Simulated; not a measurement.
Pb4+, configuration [Kr] 4d10 4f14 5s1.75 5p6 5d10 6d0.25 (fractional occupations, a model configuration).

Method: Dirac Kohn-Sham, PBE, spin-unpolarised, spherical densities, finite nucleus; open shells fill j = l - 1/2 first; Fermi nuclear charge, rms radius 5.5012 fm; computed with a radial shooting solver on a logarithmic mesh with Libxc functionals.

Energy parts (hartree):
| part | energy |
|---|---|
| total | -20917.6321 |
| kinetic | 24322.1438 |
| electron-nucleus | -52793.2423 |
| Hartree | 7942.2624 |
| exchange-correlation | -388.7960 |

Orbitals (lengths in bohr, moments of r in powers of bohr; <r^-3> diverges for s and p1/2; r(max) is where P^2 peaks):
1s1/2: occ. 2; eigenvalue (hartree) -3232.586; <1/r> 101.2; r(max) 0.009845; <r> 0.01606
2s1/2: occ. 2; eigenvalue (hartree) -579.0832; <1/r> 25.04; r(max) 0.05739; <r> 0.06692
2p1/2: occ. 2; eigenvalue (hartree) -556.4285; <1/r> 25.01; r(max) 0.04198; <r> 0.05488
2p3/2: occ. 4; eigenvalue (hartree) -475.9722; <r^-3> 23390; <1/r> 19.97; r(max) 0.04970; <r> 0.06379
3s1/2: occ. 2; eigenvalue (hartree) -140.2502; <1/r> 9.185; r(max) 0.1615; <r> 0.1740
3p1/2: occ. 2; eigenvalue (hartree) -129.9673; <1/r> 9.099; r(max) 0.1504; <r> 0.1644
3p3/2: occ. 4; eigenvalue (hartree) -112.0167; <r^-3> 5523; <1/r> 7.780; r(max) 0.1660; <r> 0.1807
3d3/2: occ. 4; eigenvalue (hartree) -95.01994; <r^-3> 969.3; <1/r> 7.680; r(max) 0.1289; <r> 0.1570
3d5/2: occ. 6; eigenvalue (hartree) -91.19947; <r^-3> 791.2; <1/r> 7.387; r(max) 0.1331; <r> 0.1619
4s1/2: occ. 2; eigenvalue (hartree) -33.02600; <1/r> 3.901; r(max) 0.3629; <r> 0.3841
4p1/2: occ. 2; eigenvalue (hartree) -28.56397; <1/r> 3.792; r(max) 0.3603; <r> 0.3853
4p3/2: occ. 4; eigenvalue (hartree) -24.16943; <r^-3> 1358; <1/r> 3.337; r(max) 0.3919; <r> 0.4197
4d3/2: occ. 4; eigenvalue (hartree) -16.87797; <r^-3> 216.3; <1/r> 3.140; r(max) 0.3832; <r> 0.4245
4d5/2: occ. 6; eigenvalue (hartree) -16.05742; <r^-3> 172.5; <1/r> 3.037; r(max) 0.3927; <r> 0.4355
4f5/2: occ. 6; eigenvalue (hartree) -6.61918; <r^-3> 37.92; <1/r> 2.697; r(max) 0.3476; <r> 0.4504
4f7/2: occ. 8; eigenvalue (hartree) -6.43403; <r^-3> 35.93; <1/r> 2.658; r(max) 0.3521; <r> 0.4566
5s1/2: occ. 1.75; eigenvalue (hartree) -6.90093; <1/r> 1.622; r(max) 0.7896; <r> 0.8528
5p1/2: occ. 2; eigenvalue (hartree) -5.37296; <1/r> 1.502; r(max) 0.8274; <r> 0.9095
5p3/2: occ. 4; eigenvalue (hartree) -4.54420; <r^-3> 252.7; <1/r> 1.336; r(max) 0.9039; <r> 0.9982
5d3/2: occ. 4; eigenvalue (hartree) -2.40762; <r^-3> 27.62; <1/r> 1.067; r(max) 1.045; <r> 1.227
5d5/2: occ. 6; eigenvalue (hartree) -2.30528; <r^-3> 21.57; <1/r> 1.031; r(max) 1.076; <r> 1.265
6d3/2: occ. 0.25; eigenvalue (hartree) -0.85161; <r^-3> 3.849; <1/r> 0.3866; r(max) 3.017; <r> 3.292
6d5/2: occ. 0; eigenvalue (hartree) -0.83707; <r^-3> 3.138; <1/r> 0.3800; r(max) 3.082; <r> 3.353

The highest occupied level is 6d3/2 at -23.174 eV. The electron density at the nucleus is 2.735e+06 e/bohr^3. Summed over all electrons, <r^2> = 36.41 bohr^2, which gives a Langevin (diamagnetic) susceptibility term of -28.8 x 10^-6 cm^3/mol. The density falls to 0.001 e/bohr^3 at r = 3.31 bohr.

Run time: the calculation behind this took 0.15 s of wall time on one thread of Arm Neoverse V2. The host was shared, so the time is rough.
